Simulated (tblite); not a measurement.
A tight-binding relaxation on `[GeH3][Se]/C=C1\C=CCC1`.

Computed with GFN2-xTB geometry optimisation, gas phase (tblite 0.8.0). Start geometry: from a force field or distance geometry. A driver script takes a list of jobs; this job's settings line and coordinates (Å) are shown.

Command:
```bash
OMP_NUM_THREADS=1 python probes_run.py task.json out
```

Input:
```
{"job": {"kind": "relax", "xc": "GFN2-xTB", "basis": "xTB"}, "charge": 0, "multiplicity": 1}
Ge     4.140200     0.022800    -0.222900
Se     2.033600    -1.032700    -0.327500
C      0.710100     0.225400     0.239600
C     -0.511600     0.127700    -0.278900
C     -1.001600    -0.880100    -1.234300
C     -2.308200    -1.000600    -1.066800
C     -2.782800    -0.104600     0.018200
C     -1.713400     0.980000     0.002500
H      3.989700     1.426100     0.465300
H      4.609500     0.280600    -1.669900
H      5.199500    -0.771500     0.523800
H      0.959000     0.989700     0.942000
H     -0.370900    -1.402100    -1.954500
H     -2.975300    -1.653500    -1.617200
H     -2.654700    -0.604700     1.015600
H     -3.800700     0.283500    -0.109400
H     -1.891800     1.573500    -0.920900
H     -1.639500     1.546900     0.919000
```

Output:
```
step      E/eV     max force
  0    -626.07435    1.156
  1    -626.14649    0.681
  2    -626.19985    0.790
  3    -626.24463    0.578
  4    -626.27308    0.409
  5    -626.29129    0.312
  6    -626.30550    0.288
  7    -626.31716    0.331
  8    -626.32970    0.356
  9    -626.34082    0.269
... (47 lines left out)
 57    -626.58859    0.035
 58    -626.58872    0.031
 59    -626.58883    0.026
 60    -626.58891    0.018
 61    -626.58895    0.017
 62    -626.58900    0.017
 63    -626.58904    0.019
 64    -626.58908    0.015
 65    -626.58911    0.010
 66    -626.58913    0.009
```

«max force» is the largest atomic force in eV/Å.

From which step on does the largest force stay under 0.1 eV/Å, and how much energy is left to gain from there?

From step 48 (0.070 eV/Å), 2.5 meV above the end.

Main results: energy lowered by 11.9 kcal/mol over 66 steps; largest atomic force 0.009 eV/Å at the end.

Where do the atoms end?

0.571 Å rms from the input after alignment:
```
atom  x, y, z in Å
Ge1    4.0522    0.2431   -0.2719
Se2    2.2191   -1.0665   -0.8188
C3     0.8632    0.1021   -0.1507
C4    -0.4455   -0.1072   -0.3013
C5    -1.0898   -1.2045   -0.9872
C6    -2.4165   -1.0915   -0.9360
C7    -2.8497    0.1269   -0.1822
C8    -1.5302    0.8011    0.2334
H9     3.5903    1.4078    0.5624
H10    4.7519    0.7909   -1.4854
H11    5.0716   -0.5298    0.5149
H12    1.2373    0.9650    0.3857
H13   -0.5245   -1.9884   -1.4638
H14   -3.1322   -1.7701   -1.3667
H15   -3.4574   -0.1498    0.6826
H16   -3.4606    0.7780   -0.8116
H17   -1.4374    1.7993   -0.1965
H18   -1.4505    0.8998    1.3167
```

How long does this job take on Intel Xeon at 2.50 GHz, one thread, on a shared host?

About 1.9 s.
Labels such as C1 count atoms from 1, the log's own numbers from 0.
